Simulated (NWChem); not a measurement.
|  | SMILES | formula | geometry optimised at |
|---|---|---|---|
| A | C[O][Sn][Br] | CH3BrOSn, singlet | PBE0/def2-SVP |
| B | [Sc]([OH])([OH])[F] | ScH2O2F | PBE0/def2-SVP |
| C | C[O][SnH] | CH4OSn, singlet | PBE0/def2-SVP |
| D | [NH2][Mg][I] | MgNH2I | PBE0/def2-SVP |

Task: Rank by vertical ionisation energy (ΔSCF), lowest first, as NWChem gives it at PBE0/def2-SVP; def2 core potentials past Kr. Flexible species stand in one conformer each, which need not be the lowest.

Result: D (8.72 eV), C (8.99 eV), A (9.63 eV), B (10.74 eV)
